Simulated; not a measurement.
Stretching the Ga1–H2 bond in GaH (multiplicity 1 held). Energies count from the point at 1.689 Å.


Restricted levels (R-, RO-) in cc, def2 and unpolarised 6-31G sets keep to the state of the molecule at rest. Unrestricted levels (U-) break spin symmetry where that is lower. Active spaces are followed from rest. Full CI gives the lowest state of the spin. Curves can end on different states.

Cores are frozen in the correlated methods. Filled d and f shells under p-block atoms count as core.

The values were computed with an electronic-structure code (Gaussian orbitals). Each number belongs to the level named beside it.

```json
[
 {"level": "U-HF/cc-pVDZ", "energy at R = 6.756 Å (eV)": "2.045"},
 {"level": "R-MP2/cc-pVDZ", "energy at R = 6.756 Å (eV)": "3.662"},
 {"level": "U-MP2/cc-pVDZ", "energy at R = 6.756 Å (eV)": "…"},
 {"level": "U-SCS-MP2/cc-pVDZ", "energy at R = 6.756 Å (eV)": "2.720"},
 {"level": "R-CCSD/cc-pVDZ", "energy at R = 6.756 Å (eV)": "3.021"},
 {"level": "U-CCSD/cc-pVDZ", "energy at R = 6.756 Å (eV)": "2.774"},
 {"level": "FIC-NEVPT4(SD) on CASSCF(4,5)/cc-pVDZ", "energy at R = 6.756 Å (eV)": "2.753"},
 {"level": "FIC-MRCISD+Q on CASSCF(4,5)/cc-pVDZ", "energy at R = 6.756 Å (eV)": "2.772"},
 {"level": "FCI/cc-pVDZ", "energy at R = 6.756 Å (eV)": "2.792"}
]
```

At this distance R-CCSD ends too high (3.021 eV against 2.792 eV from full CI), as does R-MP2: this is a failure of these methods on a closed-shell reference as the bond breaks, not the bond's true energy.

Complete the blanks.


- U-MP2/cc-pVDZ, energy at R = 6.756 Å (eV): 2.620

Doubts at one or more of the structures used: a spin-contaminated determinant (U-HF/cc-pVDZ, U-MP2/cc-pVDZ, U-SCS-MP2/cc-pVDZ, U-CCSD/cc-pVDZ); a restricted determinant that unrestricted orbitals would lower (R-MP2/cc-pVDZ, R-CCSD/cc-pVDZ); other coupled-cluster roots lie near (R-CCSD/cc-pVDZ); T1 above 0.05 (R-CCSD/cc-pVDZ).

The program is a code for electronic structure.
